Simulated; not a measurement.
`FCN[SiH3]` and `[SiH3]N[CH2][GeH3]` differ in one atom or group.

PBE0-D4/def2-TZVP geometries, multiplicity 1. Each molecule was computed in one conformer, which needn't be the lowest.

Scalar relativity is left out up to krypton.

```csv
property,`FCN[SiH3]`
LUMO energy (PBE0/def2-TZVPP) / eV,0.33
size of the dipole moment (ωB97M-V/def2-TZVPP) / D,1.68
"ideal-gas entropy at 298 K and 1 bar (rigid rotor, harmonic PBE0-D4/def2-TZVP) / J/(mol·K)",317
size of the dipole moment (PBE/def2-TZVPP) / D,1.63
HOMO energy (PBE0/def2-TZVPP) / eV,-7.79
HOMO energy (ωB97M-V/def2-TZVPP) / eV,-10.12
```

**Question.** What does the change do to each property? (Best estimate.)

**Answer.** The calculation gave: 
```
                                                                                  property  `[SiH3]N[CH2][GeH3]`  shift
                                                        LUMO energy (PBE0/def2-TZVPP) / eV                  0.24  -0.09
                                        size of the dipole moment (ωB97M-V/def2-TZVPP) / D                  0.79  -0.89
ideal-gas entropy at 298 K and 1 bar (rigid rotor, harmonic PBE0-D4/def2-TZVP) / J/(mol·K)                   369     52
                                            size of the dipole moment (PBE/def2-TZVPP) / D                  0.75  -0.88
                                                        HOMO energy (PBE0/def2-TZVPP) / eV                 -6.74   1.05
                                                     HOMO energy (ωB97M-V/def2-TZVPP) / eV                 -9.02   1.10
```

With PBE0 the HOMO rises by 1.05 eV and the LUMO falls by 0.09 eV, so the gap narrows by about 1.14 eV. PBE moves the HOMO by 0.94 eV and ωB97M-V by 1.10 eV. The zero-point energy changes by 51.0 kJ/mol with +9 modes. Dipoles are sizes alone; their direction can turn. Modes under 60 cm⁻¹, often nearly free rotors, make the harmonic entropy too high.

Positive LUMOs are unbound, so they and the gaps depend on the basis.

Wall-clock times of runs on species here (10 to 13 atoms): PBE0-D4/def2-TZVPP single point (2 runs), 3.3 to 4.4 s each; B97M-V/def2-TZVPP single point (2 runs), 6.5 to 12 s each; wB97M-V/def2-TZVPP single point (2 runs), 14 to 16 s each; PBE0-D4/def2-TZVP relaxation (2 runs), 35 to 52 s each; PBE0-D4/def2-TZVP vibrational analysis (2 runs), 2.3 to 2.4 min each. They ran on 2 to 4 threads of Arm Neoverse V1 (where recorded). Some hosts were shared, and the program was a development build.
